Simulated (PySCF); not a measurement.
The numbers are results of PySCF with r2SCAN-D4/def2-TZVP, not measurements. All species are isolated molecules in the gas phase. One relaxed conformer stands for a flexible species; it need not be the lowest. Excitations are Tamm–Dancoff values on a coarser integration grid. The basis has no diffuse functions, so Rydberg states are missing or too high.

Reference species (SMILES): `CC(C)S` (C–C–S–H torsion 63°) (neutral, multiplicity 1).

```json
{
  "S1–T1 gap (TDA)": "0.63 eV",
  "S1 excitation (TDA)": "5.75 eV"
}
```

Changed species: `C(C)SC` (C–C–S–C torsion 67°).

Problem. Give the shifts of the S1–T1 gap (TDA) and S1 excitation (TDA).

Solution. the S1–T1 gap (TDA) increases by 0.04 eV, to 0.67 eV; the S1 excitation (TDA) rises by 0.05 eV, to 5.80 eV.
